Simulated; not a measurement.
Results of a calculation; reference values are marked as such.
The neptunium ion Np41+, 52 electrons, occupied as [Kr] 4d10 4f6.

Code: a radial shooting solver on a logarithmic mesh with Libxc functionals. Model: scalar-relativistic Kohn-Sham, PBEsol, spin-polarised, spherical densities, finite nucleus; open shells are filled with parallel spins first (spin-orbit coupling, left out, can overturn this in heavy ions); Fermi nuclear charge, rms radius 5.7436 fm.

Energy parts (hartree):
part                       energy
total                 -27755.4825
kinetic                32904.5425
electron-nucleus      -67177.3703
Hartree                 6924.8064
exchange-correlation    -407.4611

Orbitals (lengths in bohr, moments of r in powers of bohr):
orbital	occ.	eigenvalue (hartree)	<r^4>	<1/r>
1s up	1	-4433.510	1.852e-07	124.9
1s down	1	-4433.511	1.852e-07	124.9
2s up	1	-881.6786	0.00002521	29.47
2s down	1	-881.6619	0.00002520	29.47
2p up	3	-740.7978	0.00002315	24.49
2p down	3	-740.7828	0.00002314	24.49
3s up	1	-267.9077	0.0008738	10.89
3s down	1	-267.5527	0.0008709	10.91
3p up	3	-228.7805	0.001041	9.501
3p down	3	-228.4045	0.001037	9.513
3d up	5	-195.5113	0.0007969	8.801
3d down	5	-195.2183	0.0007923	8.812
4s up	1	-108.7081	0.01505	4.970
4s down	1	-108.2157	0.01513	4.959
4p up	3	-95.19189	0.01962	4.423
4p down	3	-94.73667	0.01974	4.412
4d up	5	-82.23061	0.02175	4.071
4d down	5	-81.77676	0.02194	4.059
4f up	6	-69.50723	0.01805	3.797
4f down	0	-68.96987	0.01834	3.788
5s up	0	-57.52144	0.1510	2.669
5s down	0	-57.29621	0.1525	2.659
5p up	0	-51.94226	0.1965	2.431
5p down	0	-51.74448	0.1985	2.422

The highest occupied level is 4f up at -1891.4 eV. The density falls to 0.001 e/bohr^3 at r = 0.97 bohr. Spin moment in Bohr magnetons: 6. The spin density at the nucleus is -126.5 e/bohr^3 (1s 0.2, 2s -32.4, 3s -259.7, 4s 165.3). The electron density at the nucleus is 7.445e+06 e/bohr^3 (large components only). Summed over all electrons, <r^2> = 3.211 bohr^2, which gives a Langevin (diamagnetic) susceptibility term of -2.54 x 10^-6 cm^3/mol. For comparison, the ionisation energy in NIST's Atomic Spectra Database is 1910 eV (theoretical). In exact Kohn-Sham theory the highest level is minus the ionisation energy; the functional's error, spin-orbit coupling or QED terms that a run lacks, the filling of open shells and the uncertainty of a tabulated value can all part the two.

Timing: the calculation behind this took 0.2 s (wall time) on one thread (processor not recorded).
